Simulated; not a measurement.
Ideal-gas functions of CH₂BNO (`OC1=NB1`) at 800 K and 1 bar, from a frequency run at PBE0-D4/def2-TZVP.

Molar mass 54.84 g/mol, point group Cs (symmetry number 1), electronic degeneracy 1, moments of inertia 14.671, 66.632, 81.303 u Å². Harmonic wavenumbers (cm⁻¹, unscaled): 442, 442, 648, 795, 813, 898, 1166, 1224, 1491, 1750, 2780, 3708.

Use S(trans) = R[1.5 ln M + 2.5 ln T − 1.1517]; rotational temperatures θ = 24.2544 K / I; S(rot) = R[ln(√π/σ · √(T³/θAθBθC)) + 1.5]; for each mode x = 1.438777 ν̃/T, S = R[x/(eˣ − 1) − ln(1 − e⁻ˣ)] and H = RT x/(eˣ − 1); 1 cm⁻¹ = 0.0119627 kJ/mol; R = 8.31446 J/(mol·K).

**Question.** By hand: the entropy, in J/(mol·K).

**Answer.** Translation 179.3. Rotation: θ = 1.6532, 0.364, 0.2983 K, giving 107.7. Vibration, mode by mode: 10.44, 10.44, 7.50, 6.02, 5.86, 5.18, 3.53, 3.25, 2.23, 1.54, 0.34, 0.08, in all 56.4. Electronic 0.0. Sum 343.4 J/(mol·K).

**Question.** By hand: H − E and G − E in kJ/mol, counted from the electronic energy.

**Answer.** Zero-point energy ½ × 16157 × 0.0119627 = 96.6; thermal vibration 27.1; translation, rotation and pV give 4 RT = 26.6. H − E = 150.3 kJ/mol, and G − E = 150.3 − 800 × 343.4/1000 = -124.4 kJ/mol.

Vibration gives 16 % of the entropy. The sum counts one conformer and one mirror image; others add a mixing term.

Wall times of runs on this molecule (6 atoms): PBE0-D4/def2-TZVP relaxation, 13 s; PBE0-D4/def2-TZVP vibrational analysis, 36 s. They ran on 2 threads of Arm Neoverse V2. The hosts were shared, so the times are rough. The program was a development build.
